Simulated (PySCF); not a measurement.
Structure elucidation problem

The spectra below were simulated for a compound C₄H₉ClSi.

1H NMR (400 MHz, computed): δ 4.25 (s, 3H), 2.18 (s, 3H), 2.04 (s, 3H).

13C{1H} NMR (computed): δ 154.7 (C), 132.4 (C), 24.5 (CH3), 20.6 (CH3).

[PySCF 2.14: GIAO PBE0/pcSseg-1 shieldings; coordinates at the GFN2-xTB level; non-relativistic; equivalent nuclei averaged; one computed conformer; isolated molecule]

δ = σ(ref) − σ, references computed at the same level: 1H, 13C against TMS.

Problem. Which of these isomers gave the spectra?
A. [SiH3][C@H]1C[C@H](Cl)C1
B. C=C[SiH2][C@H](C)Cl
C. C=C(C)C[SiH2]Cl
D. C/C([SiH3])=C(\C)Cl
E. Cl[SiH2]C1CCC1

Solution. D. 

1. The formula gives 1 degree of unsaturation (no ring in the answer).
2. 4 carbon signals for 4 carbons: no two carbons are equivalent.
3. Carbon types of the structure: 2 × C, 2 × CH3, leaving 3 H on heteroatoms.
4. δC 154.7, 132.4: fully substituted alkene carbon; an sp2 carbon of a C=C bond.
5. δC 24.5, 20.6: allylic methyl carbon; aliphatic region, no heteroatom directly attached.
6. δH 4.25: hydrogen on a silicon bonded to C.
7. δH 2.18, 2.04: hydrogen on an allylic methyl carbon; allylic position.

The others: Cl[SiH2]C1CCC1 would give 3 carbon signals, not 4; C=C[SiH2][C@H](C)Cl would give 7 signals for carbon-bound and other non-exchanging H, not 3; [SiH3][C@H]1C[C@H](Cl)C1 would give 3 carbon signals, not 4; C=C(C)C[SiH2]Cl would give 5 signals for carbon-bound and other non-exchanging H, not 3.

Carbons that carry Cl, above all several Cl atoms, come out too deshielded, partly because spin–orbit coupling is missing. Shifts are as computed. Against solution values, carbons near 30 ppm lie about +3 ppm off and those near 130 ppm about +5 ppm; carbons on Cl a further +6 ppm. Of 1211 compounds with measured shifts, 218 miss one by over three times the rms of a fit or turn the order of signals round; such compounds aren't used in these exercises. Multiplicities follow the n + 1 count of equivalent neighbours, as no J values were calculated; m marks all less simple cases, F and P coupling included.

Cost: 5 timed runs behind this (PBE0/pcSseg-1 NMR shielding; inputs of 15 atoms) needed 18 to 34 s of wall time each (median 23 s), on one thread of Arm Neoverse V1 or Arm Neoverse V2 (where recorded). Some hosts were shared with other jobs.
